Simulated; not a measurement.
Values are calculated unless marked as measured or tabulated.
Question: Successive ionisation energies (eV) of one element, from differences of total energies of ions in their ground configurations, starting at charge 22: 596.46, 626.86, 666.37, 698.12, 730.12, 762.33, 794.70, 939.74, 973.21, 1006.2, 1049.5, 1083.9, 1117.7, 1215.1, 1253.7, 1694.7, 1765.1, 1836.4, 1908.5, 1981.6, 2055.5, 2130.3. Code: a radial shooting solver on a logarithmic mesh with Libxc functionals. Model: non-relativistic Kohn-Sham, TPSS, spin-polarised, spherical densities, point nucleus; open shells are filled with parallel spins first (spin-orbit coupling, left out, can overturn this in heavy ions); meta-GGA in the generalised Kohn-Sham scheme; relativity is left out, which matters for an element this heavy. Which element is it?

Answer: Berkelium (Z = 97). The first species listed is Bk22+ in [Xe] 4f14 5d7, the last Bk43+ in [Kr] 4d10 4f8.

Cost: 23 timed runs behind this needed 0.16 to 0.32 s of wall time each (median 0.23 s), on one thread (processor not recorded).
